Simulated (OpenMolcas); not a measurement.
V2+ (d3) in a complex was computed by SS-CASPT2, IPEA 0.25 Eh, imaginary shift 0.1 Eh with the d shell active (OpenMolcas, ANO-RCC-VTZP on the metal). Its lowest spin-free states, and all those of the highest spin:

| 2S+1 | Degeneracy | E (cm-1) |
| --- | --- | --- |
| 4 | 3 | 0 |
| 4 | 3 | 4810 |
| 2 | 2 | 6870 |
| 2 | 3 | 9660 |
| 2 | 3 | 10430 |
| 2 | 1 | 12000 |
| 4 | 1 | 12160 |
| 2 | 3 | 12500 |
| 4 | 3 | 13780 |
| 2 | 3 | 14810 |
| 2 | 2 | 16440 |
| 2 | 3 | 16530 |

Problem. Is the site octahedral, tetrahedral or cube-like, axial, or of lower symmetry?

Solution. The states with 2S+1 = 4 have orbital degeneracies 3, 3, 1, 3. Threefold states need a cubic site. For d3 at this spin an octahedron puts the single A2 below the threefold T2 and a tetrahedron or cube puts the threefold T1 below the threefold T2, so the site is a tetrahedron or a cube, which this pattern cannot tell apart. The run had V2+ with 4 ligands (hydrogen cyanide (N-bound)) in tetrahedral coordination (Td) at 2.04 Å. Ligand basis ANO-RCC-VDZP.

Roots that are degenerate in the reference are averaged as groups; the widest CASPT2 spread within a group is 1100 cm-1 (the 3-fold group of multiplicity 4 near 4810 cm-1 above the lowest state of its run). Shifts and gaps below about the spread of the groups concerned are not significant. Over all roots computed the reference weight is 0.63 to 0.66; a low but even weight reflects the number of correlated electrons. An orbital triplet at a regular site is open to Jahn-Teller coupling, which can distort the site and quench the lowest spin-orbit gaps and is left out. Ligand-to-metal charge-transfer states are missing. These CASPT2 states fit no ligand-field parameters well, so their order and spin gaps are uncertain. With no ligand orbital active B as a rule stays too high, so bands that hang on it stand too high and its fall with covalency is understated. With one d shell and no ligand orbital active, 10Dq can be off by tens of per cent for divalent 3d ions, low with halides held by bare charges and at times high in hosts. No π* orbital is active, which lowers the field, and the bond length is a model value, so 10Dq can be off either way by tens of per cent, and charge-transfer states below the high d-d states are missing. No measured value stands beside these numbers; the geometry is a model, was not optimised and need not be the one that this ion takes.

The OpenMolcas run behind this (13 atoms in its input) took 23 min on one thread of Arm Neoverse V1. Launch command: `OMP_NUM_THREADS=1 MOLCAS_MEM=2457 MOLCAS_PROJECT=a pymolcas a.inp > a.log`. The machine was shared with other jobs.
